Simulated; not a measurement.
Effect of the nuclear size on neutral livermorium, [Rn] 5f14 6d10 7s2 7p4. All-electron calculation, Dirac Kohn-Sham, exchange-only LDA, spin-unpolarised, spherical densities, finite nucleus; open shells are shared between the two j in proportion to 2j + 1; Fermi nuclear charge, rms radius 6.12 fm. Program: a radial shooting solver on a logarithmic mesh with Libxc functionals. The rms radius is varied about that value; shifts are against it.

[
 {"rms radius (fm)": "5.4001", "total energy shift (eV)": "-906", "density at nucleus (e/bohr^3)": "5.715e+07", "1s1/2 shift (meV)": "-315000", "2s1/2 shift (meV)": "-70700", "6s1/2 shift (meV)": "-392", "6p1/2 shift (meV)": "-67.3", "7s1/2 shift (meV)": "-60.0", "7p1/2 shift (meV)": "-5.90", "7p3/2 shift (meV)": "2.30"},
 {"rms radius (fm)": "5.5348", "total energy shift (eV)": "-737", "density at nucleus (e/bohr^3)": "5.573e+07", "1s1/2 shift (meV)": "-256000", "2s1/2 shift (meV)": "-57500", "6s1/2 shift (meV)": "-319", "6p1/2 shift (meV)": "-54.8", "7s1/2 shift (meV)": "-48.8", "7p1/2 shift (meV)": "-4.80", "7p3/2 shift (meV)": "1.88"},
 {"rms radius (fm)": "6.1226", "total energy shift (eV)": "0", "density at nucleus (e/bohr^3)": "5.027e+07", "1s1/2 shift (meV)": "0.000", "2s1/2 shift (meV)": "0.000", "6s1/2 shift (meV)": "0.000", "6p1/2 shift (meV)": "0.000", "7s1/2 shift (meV)": "0.000", "7p1/2 shift (meV)": "0.000", "7p3/2 shift (meV)": "0.000"},
 {"rms radius (fm)": "6.4838", "total energy shift (eV)": "453", "density at nucleus (e/bohr^3)": "4.741e+07", "1s1/2 shift (meV)": "157000", "2s1/2 shift (meV)": "35200", "6s1/2 shift (meV)": "195", "6p1/2 shift (meV)": "33.8", "7s1/2 shift (meV)": "29.9", "7p1/2 shift (meV)": "2.96", "7p3/2 shift (meV)": "-1.15"},
 {"rms radius (fm)": "7.4879", "total energy shift (eV)": "1710", "density at nucleus (e/bohr^3)": "4.091e+07", "1s1/2 shift (meV)": "594000", "2s1/2 shift (meV)": "133000", "6s1/2 shift (meV)": "736", "6p1/2 shift (meV)": "128", "7s1/2 shift (meV)": "112", "7p1/2 shift (meV)": "11.2", "7p3/2 shift (meV)": "-4.37"}
]

Slopes of the eigenvalues against <r^2> in GHz/fm^2, as finite differences over the two radii next to the reference (eigenvalue slopes, not the field-shift constants of lines): 1s1/2 8770000, 2s1/2 1970000, 6s1/2 10900, 6p1/2 1880, 7s1/2 1670, 7p1/2 165, 7p3/2 -64.2.

Cost: 5 timed runs behind this took 0.22 to 0.23 s of wall time each (median 0.22 s), on one thread (processor not recorded).
